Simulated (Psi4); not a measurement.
Input for Psi4:
```
memory 2 GB

molecule mol {
1 2
S    -0.809559   -0.037650    0.594607
S     0.809559    0.037650   -0.594607
H    -1.718631   -0.081268   -0.405146
H     1.718631    0.081268    0.405146
}

set {
  basis sto-3g
  reference uhf
}

energy('scf')
print_variables()
```

Predict the total energy from HF/STO-3G (Psi4).

-787.277400 Ha

Predict the number of basis functions from HF/STO-3G.

20

What is the computed nuclear repulsion energy (HF/STO-3G)?

86.7333 Eh

What is the computed <S^2> (HF/STO-3G)?

0.753

These values belong to the state on which the SCF converged, which isn't shown to be the lowest.
